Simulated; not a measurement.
A set of 12 reactions (ligand exchange), with CCSD(T)/CBS values in kJ/mol:

```tsv
reaction	ΔE
`CCBNC` + H₂Se → `CCB[SeH]` + CH₃NH₂	59.7
`CCBNC` + `BN` → `BNBNC` + `CC`	-63.3
`[OH][GeH2][SiH](O)F` + `N[SiH](O)Cl` → `O[Si@H](F)N[Si@H](O)Cl` + `[OH][GeH3]`	-90.2
`NB(N)O` + NH₃ → `NB(N)N` + H₂O	32.2
`OB(F)[SiH2]Br` + `[NH2][AlH2]` → `[AlH2][NH][SiH2]Br` + `OBF`	-89.2
`O[SiH](Cl)Br` + H₂S → `O[SiH](S)Cl` + HBr	36.3
`N[SiH2][Si](N)(Cl)Cl` + `B[TeH]` → `B[Te][SiH2]N` + `N[SiH](Cl)Cl`	-65.4
`C[SiH2]CB(F)F` + `C=N` → `C=NB(F)F` + `C[SiH2]C`	-37.7
`[OH][GeH2][SiH](O)F` + CH₃OH → `CO[SiH](O)[GeH2][OH]` + H–F	26.8
`FBOCS` + `[NH2][GeH2][OH]` → `[NH2][GeH2][O]BF` + `OCS`	-9.7
`C[SiH2][Te]B(O)O` + H₂Te → `OB(O)[TeH]` + `C[SiH2][TeH]`	7.8
`B[SiH](F)OC` + `O[SiH3]` → `CO[SiH](F)O[SiH3]` + BH₃	-166.2
```

Program: an electronic-structure code. Geometries: PBE0-D4/def2-TZVP. ΔE: electronic, gas phase. CCSD(T)/CBS is the MP2 limit (def2-TZVPP, def2-QZVPP) plus CCSD(T) − MP2 in def2-TZVPP, frozen cores. This one scheme is used for every species. Functionals use def2-TZVPP. B3LYP here is the variant with VWN-RPA as its local correlation; programs differ in this. def2 core potentials past Kr. For Br, Ge, Se, Te outer-core shells are correlated without core-valence functions, which leaves a few kJ/mol of doubt a bond. Scalar relativity is left out up to krypton. Each species was taken in one conformer, which may not be the lowest.

Task: Give the mean, mean absolute and largest difference (level minus CCSD(T)/CBS, kJ/mol) for: PBE-D4, r2SCAN-D4, B3LYP-D4, B2PLYP, PBE, PBE0, B3LYP, HF/def2-TZVPP, MP2/def2-TZVPP, SCS-MP2/def2-TZVPP, MP2/def2-QZVPP, HF/CBS(def2), MP2/CBS(def2), CCSD/CBS(def2). (An estimate is asked.)

Result: Computed: 
```tsv
level	mean	mean absolute	largest
PBE-D4	5.9	8.3	25.3
r2SCAN-D4	1.6	3.6	7.4
B3LYP-D4	1.0	3.6	-10.7
B2PLYP	0.1	2.6	-9.1
PBE	6.6	9.7	29.2
PBE0	4.0	6.3	17.6
B3LYP	2.2	5.8	-14.3
HF/def2-TZVPP	-3.7	9.6	-21.7
MP2/def2-TZVPP	-2.8	3.6	-8.7
SCS-MP2/def2-TZVPP	-2.2	3.5	-8.8
MP2/def2-QZVPP	-3.2	3.6	-10.5
HF/CBS(def2)	-4.2	10.4	-24.8
MP2/CBS(def2)	-3.2	3.7	-11.9
CCSD/CBS(def2)	-0.2	1.1	2.7
```

The largest T1 diagnostic in the set is 0.015, for `B[TeH]` (customary mark 0.02).

CCSD(T)/CBS is a level of theory with its own doubt, and the functionals carry their triple-zeta basis error, so these figures describe this set and don't rank the functionals.

Wall-clock times of runs on species here (2 to 15 atoms): PBE-D4/def2-TZVPP single point (46 runs), 0.2 to 9.5 s each on 2 to 4 threads, plus one NVIDIA H100 GPU for 6 of the runs; r2SCAN-D4/def2-TZVPP single point (46 runs), 0.45 to 9.5 s each on 2 to 4 threads, plus one NVIDIA H100 GPU for 6 of the runs; MP2/def2-QZVPP single point (29 runs), 3.2 to 32 s each on 2 to 4 threads, plus one NVIDIA H100 GPU for 6 of the runs; PBE0-D4/def2-TZVP vibrational analysis (37 runs), 0.8 s to 5.4 min each on 2 to 4 threads. They ran on various AMD EPYC, Arm Neoverse and Intel Xeon processors (where recorded). Some hosts and some GPUs were shared, and the program was a development build.
